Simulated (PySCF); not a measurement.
FH3MgSi. Atoms are numbered in the order given.

```xyz
6

Mg     0.0000     0.0000     0.7715
F      0.0000     0.0000     2.5277
Si     0.0000     0.0000    -1.7832
H      1.1967     0.6909    -2.3471
H      0.0000    -1.3819    -2.3471
H     -1.1967     0.6909    -2.3471
```

Geometry: PBE0-D3(BJ)/def2-TZVP.

Calculation: PySCF with HF/def2-TZVPD.

Mulliken values depend strongly on the basis, most of all with diffuse functions as here. ESP charges are fitted to the potential on shells at 1.4 to 2.0 van der Waals radii. Atomic charges (e):

```json
[
 {"atom": "Mg1", "Mulliken": "1.02", "ESP fit": "(withheld)", "meta-Löwdin": "1.39", "IAO": "1.47"},
 {"atom": "F2", "Mulliken": "-0.75", "ESP fit": "(withheld)", "meta-Löwdin": "-0.91", "IAO": "-0.92"},
 {"atom": "Si3", "Mulliken": "-0.19", "ESP fit": "(withheld)", "meta-Löwdin": "-0.12", "IAO": "-0.08"},
 {"atom": "H4", "Mulliken": "-0.03", "ESP fit": "(withheld)", "meta-Löwdin": "-0.12", "IAO": "-0.15"},
 {"atom": "H5", "Mulliken": "-0.03", "ESP fit": "(withheld)", "meta-Löwdin": "-0.12", "IAO": "-0.15"},
 {"atom": "H6", "Mulliken": "-0.03", "ESP fit": "(withheld)", "meta-Löwdin": "-0.12", "IAO": "-0.15"}
]
```

**Question.** What belongs in the gaps? (Estimate from the structure and the level; the computed values follow.)

**Answer.** 
- Mg1, ESP fit: 1.00
- F2, ESP fit: -0.64
- Si3, ESP fit: -0.39
- H4, ESP fit: 0.01
- H5, ESP fit: 0.01
- H6, ESP fit: 0.01
